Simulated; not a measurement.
Two structures of C2H9AlO, closed shell, reached by relaxing down either side of one saddle point (PBE0-D4/def2-TZVP). Energies are electronic, without zero-point energy. Computed with an electronic-structure code (basis: def2-TZVPP and def2-QZVPP); correlated methods freeze the cores. Extrapolation: Hartree–Fock as exp(−7.88 √X), correlation as X^−2.97. First:

```xyz
13
angstrom
Al -0.0487 0.6253 1.0669
H 0.9369 -0.0353 2.1254
C 0.5257 1.7558 -0.4041
O -1.7273 0.4743 1.3252
H 0.8264 -1.6181 -0.0168
C 0.0931 -1.7528 -0.8174
H -0.2242 1.7952 -1.1982
H 0.6868 2.7830 -0.0598
H 1.4696 1.4141 -0.8377
H -2.0868 -0.0085 2.0674
H -0.8788 -1.3371 -0.5409
H -0.0258 -2.8231 -0.9839
H 0.4527 -1.2728 -1.7261
```

Second:

| atom | x (Å) | y (Å) | z (Å) |
| --- | --- | --- | --- |
| Al1 | -0.4346 | 0.1624 | 0.0999 |
| H2 | 1.3024 | -0.4273 | 1.8477 |
| C3 | 0.4832 | 1.7798 | -0.4735 |
| O4 | -1.4018 | 0.3186 | 1.4997 |
| H5 | 1.7071 | -0.7099 | 1.2822 |
| C6 | -0.4257 | -1.5119 | -0.9082 |
| H7 | -0.0489 | 2.2587 | -1.3026 |
| H8 | 0.5525 | 2.5131 | 0.3338 |
| H9 | 1.4957 | 1.5702 | -0.8317 |
| H10 | -1.9401 | -0.3951 | 1.8368 |
| H11 | -1.2027 | -1.5027 | -1.6811 |
| H12 | -0.6134 | -2.3861 | -0.2783 |
| H13 | 0.5261 | -1.6698 | -1.4248 |

Task: Which bonds change from the first to the second?

Result: CH₅AlO ([CH3][AlH][OH]) + CH₄ → C₂H₇AlO ([CH3][Al]([CH3])[OH]) + H₂; bonds formed: Al1–C6, H2–H5; bonds broken: Al1–H2, H5–C6.

Task: Give the saddle point's structure and its height above each. (An estimate is asked for; the value comes from the calculation.)

Result: By the calculation: 1.696 eV above the first and 1.414 eV above the second (CCSD(T) at an estimated basis limit (MP2 extrapolated from triple and quadruple zeta, plus CCSD(T) − MP2 in triple zeta)).
Al1  (-0.179, 0.278, 0.519)
H2  (1.075, -0.583, 1.408)
C3  (0.530, 1.792, -0.458)
O4  (-1.618, 0.381, 1.419)
H5  (0.702, -1.132, 0.586)
C6  (-0.052, -1.496, -0.644)
H7  (-0.098, 2.024, -1.323)
H8  (0.572, 2.689, 0.164)
H9  (1.540, 1.592, -0.825)
H10  (-1.991, -0.311, 1.960)
H11  (-1.065, -1.299, -1.025)
H12  (-0.066, -2.537, -0.309)
H13  (0.651, -1.397, -1.473)
(Å)

No T1 diagnostic of these runs exceeds 0.011.

Labels in which every atom is bracketed show which atoms are joined, not bond orders.

For scale, one of the runs: CCSD(T)/def2-TZVPP, 261 basis functions, launched by `dft run in.yaml --threads 4 --pin off --events-out ev --progress --plain --max-ram 9574MiB`. Hardware: 4 CPU threads of an Arm Neoverse V1, shared host. Wall time 2.3 min; peak host memory 6.2 GiB.
